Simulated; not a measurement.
Problem. Spin polarisation of the 3p4 shell in S. Start: [Ne] 3s2 3p(up 2, down 2); electrons of 3p are moved from spin down to spin up, other shells keep equal spins. Method: scalar-relativistic Kohn-Sham, PBE, spin-polarised, spherical densities, finite nucleus; Fermi nuclear charge, rms radius of each element as measured or else 0.836 A^(1/3) + 0.57 fm; computed with a radial shooting solver on a logarithmic mesh with Libxc functionals. Estimate the energy gained and the exchange splitting at a moment of 2 Bohr magnetons.

Solution. At moment 2 the spin-polarisation energy is -0.850 eV and the 3p exchange splitting 1.712 eV, that is 0.856 eV per Bohr magneton; E = -I m^2/4 would give I = 0.850 eV.

Time and hardware: of two timed runs behind this, the shorter took 0.1 s of wall time and the longer 0.13 s, on one thread (processor not recorded).
